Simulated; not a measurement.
Question: All-electron atom: Th4+ in [Rn]. Method: Dirac Kohn-Sham, LDA (Slater exchange, Perdew-Wang correlation), spin-unpolarised, spherical densities, finite nucleus; Fermi nuclear charge, rms radius 5.7848 fm; computed with a radial shooting solver on a logarithmic mesh with Libxc functionals. Some entries of the table are withheld. Estimate them.

orbital,occ.,eigenvalue (eV),<1/r> (bohr^-1)
1s1/2,2,-109616.5,117.7
2s1/2,2,-20335.67,29.63
2p1/2,2,-19620.23,29.62
2p3/2,4,-16191.25,22.21
3s1/2,2,-5120.648,10.81
3p1/2,2,-4790.574,(1)
3p3/2,4,-4005.389,(2)
3d3/2,4,-3469.259,8.677
3d5/2,6,-3307.959,8.273
4s1/2,2,-1311.216,4.630
4p1/2,2,(3),4.525
4p3/2,4,(4),3.848
4d3/2,4,-719.9274,3.667
4d5/2,6,-682.4240,3.525
4f5/2,6,-367.0186,3.249
4f7/2,8,-357.4547,3.195
5s1/2,2,-314.9846,2.040
5p1/2,2,(5),1.929
5p3/2,4,(6),1.680
5d3/2,4,-127.7969,1.456
5d5/2,6,-120.9061,1.404
6s1/2,2,-78.3328,(7)
6p1/2,2,-61.4925,0.7856
6p3/2,4,-52.9735,0.6928

Answer: 
(1) 3p1/2 <1/r> (bohr^-1): 10.73
(2) 3p3/2 <1/r> (bohr^-1): 8.771
(3) 4p1/2 eigenvalue (eV): -1162.771
(4) 4p3/2 eigenvalue (eV): -960.1317
(5) 5p1/2 eigenvalue (eV): -258.1634
(6) 5p3/2 eigenvalue (eV): -211.3751
(7) 6s1/2 <1/r> (bohr^-1): 0.8760

Timing: the run behind this took 0.21 s on one thread (processor not recorded).
